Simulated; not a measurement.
Nb II, configuration [Kr] 4d4. Calculated with a radial shooting solver on a logarithmic mesh with Libxc functionals: Dirac Kohn-Sham, PBEsol, spin-unpolarised, spherical densities, point nucleus; open shells fill j = l - 1/2 first.

Unscreened Slater integrals over Kohn-Sham orbitals (cm^-1). Large and small components are both included. Empty in this configuration: 5s1/2.

integral,value
"F0(4d3/2,4d3/2)",98018
"F2(4d3/2,4d3/2)",47498
"F0(4d3/2,4p3/2)",116780
"F2(4d3/2,4p3/2)",53838
"G1(4d3/2,4p3/2)",65372
"G3(4d3/2,4p3/2)",39360
"F0(4d3/2,4p1/2)",117620
"G1(4d3/2,4p1/2)",64332
"F0(4d3/2,4s1/2)",120890
"G2(4d3/2,4s1/2)",44645
"F0(4d3/2,5s1/2)",68883
"G2(4d3/2,5s1/2)",17488
"F0(4p3/2,4p3/2)",150340
"F2(4p3/2,4p3/2)",78724
"F0(4p3/2,4p1/2)",152160
"G2(4p3/2,4p1/2)",79547
"F0(4p3/2,4s1/2)",159240
"G1(4p3/2,4s1/2)",107010
"F0(4p3/2,5s1/2)",73707
"G1(4p3/2,5s1/2)",5201.0
"F0(4p1/2,4p1/2)",154060
"F0(4p1/2,4s1/2)",161460
"G1(4p1/2,4s1/2)",109520
"F0(4p1/2,5s1/2)",73893
"G1(4p1/2,5s1/2)",4934.8
"F0(4s1/2,4s1/2)",170120
"F0(4s1/2,5s1/2)",74600
"G0(4s1/2,5s1/2)",3182.8
"F0(5s1/2,5s1/2)",58544

Run time: the calculation behind this took 0.13 s of wall time on one thread (processor not recorded).
